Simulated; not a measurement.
Species: CH3F3Si, charge 0, multiplicity 1. SMILES: C[Si](F)(F)F
Geometry from a B3LYP-D3(BJ)/def2-TZVP optimisation:
```xyz
8

Si     0.0359     0.0000    -0.0011
F      0.6098     1.3926    -0.4934
F      0.5927    -1.1086    -0.9871
F      0.6652    -0.2858     1.4249
C     -1.7960     0.0018     0.0534
H     -2.2085     0.2000    -0.9369
H     -2.1581     0.7710     0.7369
H     -2.1700    -0.9647     0.3943
```
Charge 0, spin multiplicity 1.

Wanted: atomisation energy (electronic, to ground-state atoms), in kJ/mol. Valence correlation only, unless marked. Open shells are spin-unrestricted. No spin-orbit coupling. No relativistic terms. The coupled-cluster limit lacks core correlation, which all-electron functionals hold. Basis-set limits of correlation are two-point, X^-3; Hartree-Fock from the larger set (for Q and 5 zeta extrapolated as (X+1)exp(-9√X)).

| level | program | atomisation energy (kJ/mol) | minus last row |
|---|---|---|---|
| PBE/def2-TZVPD | unnamed code | 3425.8 | -14.6 |
| r2SCAN-D4/def2-TZVPD | unnamed code + dftd4 | 3416.9 | -23.5 |
| B3LYP-D3(BJ)/def2-TZVPD | unnamed code + dftd3 | 3383.8 | -56.6 |
| PBE0-D3(BJ)/def2-TZVPD | unnamed code + dftd3 | 3375.0 | -65.4 |
| RPA@PBE/cc-pV(T+d)Z | unnamed code | 3132.0 | -308.4 |
| MP2/cc-pV(D+d)Z | unnamed code | 3183.0 | -257.4 |
| MP2/CBS(aug-cc-pV(T+d)Z,aug-cc-pV(Q+d)Z) | unnamed code | 3548.1 | 107.7 |
| SCS-MP2/6-31G* | unnamed code | 3200.2 | -240.2 |
| CCSD/CBS(cc-pV(T+d)Z,cc-pV(Q+d)Z) | unnamed code | 3389.1 | -51.3 |
| CCSD(T)/CBS(cc-pV(Q+d)Z,cc-pV(5+d)Z) | unnamed code | 3440.4 | 0.0 |
